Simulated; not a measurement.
Relaxation of a periodic cell of 13 atoms, Zn (host Zn, host structure hcp, interstitial Zn), to a largest force component of 0.03 eV/Å in at most 60 steps.

Level of theory: DFT PBEsol, scalar-relativistic, plane waves, PAW. Settings: cutoff 420 eV, k mesh 5x3x4, gaussian smearing 0.15 eV, no spin polarisation.

```xyz
13
Lattice="5.3200 0.0000 0.0000 -3.9900 6.9109 0.0000 0.0000 0.0000 4.9370" Properties=species:S:1:pos:R:3
Zn 0.000 0.000 0.000
Zn 0.000 1.536 2.468
Zn -1.330 2.304 0.000
Zn -1.330 3.839 2.468
Zn -2.660 4.607 0.000
Zn -2.660 6.143 2.468
Zn 2.660 0.000 0.000
Zn 2.660 1.536 2.468
Zn 1.330 2.304 0.000
Zn 1.330 3.839 2.468
Zn 0.000 4.607 0.000
Zn 0.000 6.143 2.468
Zn 1.300 0.776 -1.230
```

Q: Where does it end, and by what steps?

A: The forces met the threshold. The force dipped under the threshold on the way, but the program's further checks kept it going. Limits of this set-up: coarse k mesh, a small cell, in which the defect meets its images. After 13 steps the energy has fallen by 6.881 eV; Zn1 moved furthest, 1.21 Å. Parted: Zn1–Zn9 (2.66 → 3.84 Å), Zn2–Zn6 (2.66 → 3.66 Å), Zn2–Zn12 (2.66 → 3.64 Å), Zn3–Zn5 (2.66 → 3.67 Å), Zn8–Zn12 (2.66 → 3.43 Å). Joined: Zn1–Zn8 (3.94 → 2.93 Å), Zn1–Zn10 (3.94 → 2.92 Å), Zn2–Zn11 (3.94 → 2.62 Å), Zn3–Zn13 (3.28 → 2.50 Å), Zn4–Zn9 (3.94 → 2.85 Å), Zn5–Zn12 (3.94 → 2.55 Å).

| step | energy less start (eV) | largest force component (eV/Å) | accepted |
| --- | --- | --- | --- |
| 0 | 0.0000 | 5.503 | yes |
| 1 | -4.7189 | 1.829 | yes |
| 2 | -5.7940 | 0.673 | yes |
| 3 | -6.1970 | 0.206 | yes |
| 4 | -6.2921 | 0.134 | yes |
| 5 | -6.3693 | 0.149 | yes |
| 6 | -6.5018 | 0.116 | yes |
| 7 | -6.5920 | 0.198 | yes |
| 8 | -6.7109 | 0.147 | yes |
| 9 | -6.7995 | 0.217 | yes |
| 10 | -6.8739 | 0.054 | yes |
| 11 | -6.8791 | 0.022 | yes |
| 12 | -6.8797 | 0.056 | yes |
| 13 | -6.8806 | 0.004 | yes |

```xyz
13
Lattice="5.3200 0.0000 0.0000 -3.9900 6.9109 0.0000 0.0000 0.0000 4.9370" Properties=species:S:1:pos:R:3
Zn -0.444 -0.197 1.104
Zn 0.116 2.200 1.935
Zn -1.036 1.987 -0.239
Zn -1.466 3.743 3.108
Zn -2.972 5.098 -0.311
Zn -1.937 6.005 2.020
Zn 2.642 0.175 -0.175
Zn 2.787 1.553 2.171
Zn 1.610 2.647 -0.462
Zn 1.740 4.035 1.900
Zn -0.487 4.379 0.603
Zn 0.197 5.561 3.335
Zn 0.549 0.450 -1.408
```

Whether the end is a true minimum wasn't checked by a vibrational analysis.

Time of the run: 2.3 min on 4 threads of Intel(R) Xeon(R) Platinum 8488C (Sapphire Rapids), with other jobs on the host, peak memory 0.96 GiB.
